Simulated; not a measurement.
Input (CCSD(T)/def2-SVPD) for triplet BrCl (the molecule's ground state is a singlet):

Input:
```yaml
crystal:
  periodic: [false, false, false]
  atoms:
    - {symbol: Cl, position_ang: [-0.00000000, -0.00000000, -1.71953890]}
    - {symbol: Br, position_ang: [0.00000000, 0.00000000, 0.83520461]}
basis:
  gaussian:
    orbitals: def2-SVPD
magnetization: {spin_polarized: true, initial_magnetization: 2}
correlation: {method: ccsd_t, electrons: outside_noble_gas}
output: {forces: true}
```

End of the output (the unrestricted Hartree–Fock reference used is a saddle point in orbital space, not the lowest determinant found; of the three determinants taken to CCSD(T), it gave the lowest energy):

```
cycle  10  -8.08363019 eV  change    1.6e-4 eV  update   1.6e-4
cycle  11  -8.08366968 eV  change   -3.9e-5 eV  update   5.8e-5
cycle  12  -8.08366128 eV  change    8.4e-6 eV  update   1.8e-5
cycle  13  -8.08368407 eV  change   -2.3e-5 eV  update   6.3e-6
cycle  14  -8.08368537 eV  change   -1.3e-6 eV  update   1.7e-6
cycle  15  -8.08368365 eV  change    1.7e-6 eV  update   6.9e-7
cycle  16  -8.08368272 eV  change    9.2e-7 eV  update   2.3e-7
perturbative correction -0.33388362 eV, -0.0122699969 hartree
WARN: these amplitudes may be one of several solutions (largest doubles amplitude 0.18, level shift 3.63 eV)
the calculation of the forces begins
densities: 0.26 GiB planned
Total energy: -82496.19149182 eV, -3031.6791193975 hartree
Atom 0 at    -0.000000    -0.000000    -1.719539 Å, force     0.000000     0.000000    -0.447239 eV/Å
Atom 1 at     0.000000     0.000000     0.835205 Å, force    -0.000000    -0.000000     0.447239 eV/Å
Dipole moment:    -0.000000    -0.000000     0.193435 e Å
```
